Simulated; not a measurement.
def2 core potentials replace the inner electrons of Sn.

Z-matrix (Å, degrees):
```
Sn
N 1 2.0298
C 2 1.4351 1 121.11
H 3 1.1024 2 111.14 1 -21.69
H 3 1.1090 4 106.86 2 121.67
H 3 1.1116 4 107.03 5 114.00
C 2 1.4367 3 114.61 4 178.12
H 7 1.1010 2 110.17 3 178.73
H 7 1.1090 8 107.62 2 -121.56
H 7 1.1119 8 107.70 9 -114.64
N 1 2.0356 2 111.70 3 -79.09
C 11 1.4352 1 122.05 2 161.16
H 12 1.1022 11 111.09 1 -23.59
H 12 1.1089 13 106.78 11 121.42
H 12 1.1127 13 107.13 14 113.87
C 11 1.4364 12 114.68 13 177.25
H 16 1.1015 11 110.64 12 -176.54
H 16 1.1087 17 106.99 11 -121.11
H 16 1.1122 17 107.40 18 -114.32
N 1 2.0409 2 101.38 3 166.94
C 20 1.4355 1 120.45 2 143.52
H 21 1.1015 20 110.44 1 -23.68
H 21 1.1088 22 107.14 20 121.21
H 21 1.1124 22 107.48 23 114.26
C 20 1.4361 21 114.77 22 179.51
H 25 1.1022 20 110.70 21 -177.04
H 25 1.1089 26 106.86 20 -121.12
H 25 1.1128 26 107.61 27 -114.06
C 1 2.1520 2 108.54 3 42.75
H 29 1.1014 1 108.28 2 178.44
H 29 1.1026 30 106.70 13 -71.29
C 29 1.5305 30 110.68 31 -121.25
H 32 1.1029 29 110.36 30 -61.51
H 32 1.1053 33 106.05 29 118.35
C 32 1.4973 33 109.35 34 117.77
C 35 1.3338 32 125.28 33 4.88
H 36 1.0932 35 121.61 32 179.26
H 36 1.0954 37 117.04 35 -179.78
H 35 1.0987 36 118.94 37 0.61
```
Charge 0, multiplicity 1.

Q: What is the computed vertical ionisation energy (Delta-SCF), HOMO, dipole moment, hole reorganisation energy (four-point) and total energy (PBE0-D3(BJ)/def2-SVP)?

A: 
```yaml
vertical ionisation energy (Delta-SCF): 7.06 eV
HOMO: -5.63 eV
dipole_moment: 0.83 D
hole reorganisation energy (four-point): 23.27 kcal/mol
total_energy: -21049.69 eV
```
